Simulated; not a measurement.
`C[SiH2][AlH][O][SiH3]` + `C=CCN` → `C=CCN[SiH3]` + `C[SiH2][AlH][OH]`  (ligand exchange at the Si–O bond)

Computed with an electronic-structure code on PBE0-D4/def2-TZVP structures; ΔE is electronic, products minus reactants. CCSD(T)/CBS adds triple-zeta CCSD(T) − MP2 to the extrapolated MP2 energy (def2 sets, frozen cores). DFT in def2-TZVPP. Each species was taken in one conformer, which may not be the lowest.

`C[SiH2][AlH][O][SiH3]`:

```xyz
14

C     0.867    0.994   -1.641
Si   -0.939    1.291   -1.205
Al   -1.706   -0.061    0.693
O    -0.556   -1.026    1.473
Si    0.849   -1.734    1.875
H     1.034   -0.050   -1.915
H     1.173    1.620   -2.482
H     1.514    1.222   -0.792
H    -1.796    1.010   -2.397
H    -1.147    2.738   -0.893
H    -3.180   -0.125    1.274
H     0.802   -3.183    1.545
H     1.984   -1.118    1.131
H     1.101   -1.578    3.332
```

`C=CCN`:

Cartesian coordinates in Å:
```
C 0.266 1.603 0.908
C 0.576 0.455 0.327
C -0.298 -0.284 -0.632
N -0.533 -1.650 -0.174
H 0.952 2.104 1.581
H -0.690 2.086 0.729
H 1.543 -0.002 0.534
H 0.169 -0.237 -1.631
H -1.262 0.227 -0.708
H -1.072 -2.161 -0.862
H 0.348 -2.140 -0.073
```

`C=CCN[SiH3]`:

```xyz
14

C     1.981   -1.671   -0.053
C     1.229   -0.619    0.236
C    -0.259   -0.661    0.381
N    -0.948    0.223   -0.541
Si   -1.468    1.808   -0.137
H     1.542   -2.656   -0.187
H     3.056   -1.594   -0.161
H     1.689    0.361    0.357
H    -0.537   -0.364    1.400
H    -0.608   -1.693    0.257
H    -0.741    0.021   -1.507
H    -2.313    1.732    1.085
H    -0.375    2.785    0.160
H    -2.246    2.328   -1.291
```

`C[SiH2][AlH][OH]`:

Z-matrix (Å, degrees):
```
C
Si 1 1.881
H 1 1.092 2 110.6
H 1 1.092 2 110.6 3 -119.2
H 1 1.092 2 111.0 3 120.4
Al 2 2.449 1 113.6 3 60.3
H 2 1.496 1 109.6 3 -177.5
H 2 1.495 1 109.6 3 -62.3
O 6 1.702 2 115.2 1 3.3
H 6 1.593 2 126.6 1 -176.8
H 9 0.956 6 123.1 2 179.7
```

| level | ΔE (kJ/mol) |
| --- | --- |
| PBE-D4 | 46.9 |
| ωB97M-V | 54.8 |
| B2PLYP | 57.6 |
| PBE | 47.6 |
| r2SCAN | 54.7 |
| PBE0 | 52.0 |
| SCS-MP2/def2-QZVPP | 59.0 |
| MP2/CBS(def2) | 54.3 |

(1) What does CCSD(T)/CBS give? (Best estimate.)

Largest T1 diagnostic among the species: 0.012.

## Answers

(1) The calculation gave: +56.6 kJ/mol. The listed levels differ from it by -9.7, -1.8, 1.0, -9.0, -1.9, -4.6, 2.4, -2.3 kJ/mol.

From PBE to PBE0 (25 % exact exchange), in def2-TZVPP and without D4, ΔE moves by +4.5 kJ/mol. In def2-TZVPP, CCSD(T) changes the Hartree–Fock value by −14.4 kJ/mol (the triples alone add −2.3 kJ/mol) and MP2 changes it by −16.6 kJ/mol.

CCSD(T)/CBS has its own doubt, a few kJ/mol and more with outer-core shells, so smaller differences from it don't rank the levels.

Wall times of runs on species here (11 to 14 atoms): PBE-D4/def2-TZVPP single point (4 runs), 2 to 3.4 s each; PBE0-D4/def2-TZVPP single point (4 runs), 1.9 to 4.2 s each; wB97M-V/def2-TZVPP single point (4 runs), 7 to 16 s each; MP2/def2-QZVPP single point (4 runs), 16 to 49 s each; PBE0-D4/def2-TZVP vibrational analysis (3 runs), 86 s to 4.2 min each; CCSD(T)/def2-TZVPP single point (4 runs), 61 s to 7.1 min each. They ran on 2 to 4 threads of Intel Xeon Platinum 8488C (where recorded). Some hosts were shared with other jobs. The program was a development build.
